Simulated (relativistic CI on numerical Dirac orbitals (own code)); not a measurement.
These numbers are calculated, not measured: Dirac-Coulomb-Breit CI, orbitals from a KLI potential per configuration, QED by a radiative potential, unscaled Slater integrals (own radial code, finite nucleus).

Configuration list (outside the closed core [Ar] 3d10): 4s²4p⁶4d¹⁰4f¹³, 4s²4p⁶4d⁹4f¹⁴, 4s²4p⁶4d¹⁰4f¹²5s, 4s²4p⁶4d¹⁰4f¹¹5s², 4s²4p⁵4d¹⁰4f¹⁴, 4s²4p⁶4d¹⁰4f¹²5p, 4s²4p⁶4d¹⁰4f¹¹5s5p, 4s²4p⁶4d⁹4f¹³5s, 4s²4p⁶4d⁹4f¹²5s², 4s²4p⁶4d¹⁰4f¹²5d, 4s²4p⁶4d⁸4f¹⁴5s, 4s²4p⁶4d¹⁰4f¹¹5s5d, 4s²4p⁶4d¹⁰4f¹¹5p², 4s4p⁶4d¹⁰4f¹⁴, 4s²4p⁶4d⁹4f¹²5s5p, 4s²4p⁶4d⁹4f¹³5p, 4s²4p⁶4d¹⁰4f¹²5f, 4s²4p⁶4d⁸4f¹⁴5p, 4s²4p⁶4d¹⁰4f¹¹5p5d, 4s²4p⁶4d⁸4f¹³5s², 4s²4p⁶4d¹⁰4f¹²6s, 4s²4p⁶4d¹⁰4f¹²5g, 4s²4p⁶4d⁹4f¹²5p², 4s²4p⁵4d¹⁰4f¹²5s², 4s²4p⁶4d⁸4f¹⁴5d, 4s²4p⁶4d⁹4f¹³5d, 4s²4p⁶4d¹⁰4f¹¹5d², 4s²4p⁶4d¹⁰4f¹²6p, 4s²4p⁵4d⁹4f¹⁴5s, 4s²4p⁵4d¹⁰4f¹³5s, 4s²4p⁶4d¹⁰4f¹²6d, 4s²4p⁶4d⁹4f¹³6s, 4s²4p⁶4d¹⁰4f¹²7s, 4p⁶4d¹⁰4f¹⁴5s. Levels of other configurations are missing.

At this charge energies of transitions that change n are usually good to better than 1 %, and those within a shell (Δn = 0) to a few per cent.

Outline of the computed level scheme of Mc LVII. Lowest level of each configuration: 4s²4p⁶4d¹⁰4f¹³ ²F°7/2 at 0.000 eV; 4s²4p⁶4d¹⁰4f¹²5s ⁴H13/2 at 453.162 eV; 4s²4p⁶4d⁹4f¹⁴ ²D5/2 at 553.803 eV; 4s²4p⁶4d¹⁰4f¹²5p ⁴G°11/2 at 573.751 eV.

Some strong electric-dipole decays among the lowest 45 levels: 4s²4p⁶4d⁹4f¹⁴ ²D5/2 → 4s²4p⁶4d¹⁰4f¹³ ²F°7/2 (4.5e+12 s⁻¹); 4s²4p⁶4d⁹4f¹⁴ ²D5/2 → 4s²4p⁶4d¹⁰4f¹³ ²F°5/2 (1.7e+11 s⁻¹); 4s²4p⁶4d¹⁰4f¹²5p ²F°7/2 → 4s²4p⁶4d¹⁰4f¹²5s ⁴F9/2 (6.7e+10 s⁻¹); 4s²4p⁶4d¹⁰4f¹²5p ²H°11/2 → 4s²4p⁶4d¹⁰4f¹²5s ²I13/2 (6.7e+10 s⁻¹); 4s²4p⁶4d¹⁰4f¹²5p ⁴G°11/2 → 4s²4p⁶4d¹⁰4f¹²5s ⁴H13/2 (6.5e+10 s⁻¹); 4s²4p⁶4d¹⁰4f¹²5p ²K°13/2 → 4s²4p⁶4d¹⁰4f¹²5s ²I11/2 (5.7e+10 s⁻¹); 4s²4p⁶4d¹⁰4f¹²5p ²I°13/2 → 4s²4p⁶4d¹⁰4f¹²5s ²H11/2 (5.6e+10 s⁻¹); 4s²4p⁶4d¹⁰4f¹²5p ²G°9/2 → 4s²4p⁶4d¹⁰4f¹²5s ²F7/2 (5.4e+10 s⁻¹).

LS names give the leading component of a level, which can be under half, so a name can repeat, a term be missing and a line seem to break the LS rules.

Time and hardware: the calculation behind this took 11 s of wall time on one thread (processor not recorded).
